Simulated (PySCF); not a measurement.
Intended: C$_{2}$H$_{4}$Cl, doublet, geometry from GFN2-xTB, CCSD/3-21G (PySCF).

The PySCF input:
```python
from pyscf import gto, scf, cc

mol = gto.Mole()
mol.atom = '''
    C     0.04677316    0.70471225   -0.20454313
    C     1.51515190    0.66822849   -0.06284299
    Cl   -0.86044375   -0.68577280    0.14716918
    H    -0.45045613    1.44149208   -0.80844228
    H     1.90236896    1.68339302    0.00115825
    H     1.80467594    0.11434297    0.82910532
    H     1.99940461    0.18126514   -0.91938050
'''
mol.basis = '3-2g1'
mol.spin = 1
mol.verbose = 3
mol.build()

mf = scf.UHF(mol)
mf.kernel()

mycc = cc.CCSD(mf)
mycc.kernel()
print('E(CCSD) = %.10f' % mycc.e_tot)
```

It wrote (shortened):

```
Traceback (most recent call last):
  File "site-packages/pyscf/gto/basis/__init__.py", line 695, in load
  File "site-packages/basis_set_exchange/api.py", line 213, in get_basis
  File "site-packages/basis_set_exchange/api.py", line 84, in _get_basis_metadata
KeyError: 'Basis set 3-2g1 does not exist'

During handling of the above exception, another exception occurred:

Traceback (most recent call last):
  File "input.py", line 16, in <module>
  File "site-packages/pyscf/gto/mole.py", line 2563, in build
  File "site-packages/pyscf/gto/mole.py", line 458, in format_basis
  File "site-packages/pyscf/gto/mole.py", line 493, in converter
  File "site-packages/pyscf/gto/mole.py", line 486, in load
  File "site-packages/pyscf/gto/basis/__init__.py", line 698, in load
pyscf.lib.exceptions.BasisNotFoundError: 3-2g1
```

**Question.** Why isn't this the intended calculation, and what should change?

**Answer.** The basis name is misspelt as 3-2g1. The run stops with an error: `pyscf.lib.exceptions.BasisNotFoundError: 3-2g1`. Mend: type 3-21G.
```diff
 '''
-mol.basis = '3-2g1'
+mol.basis = '3-21g'
 mol.spin = 1
```
The mended run converges to -535.11976 Eh.
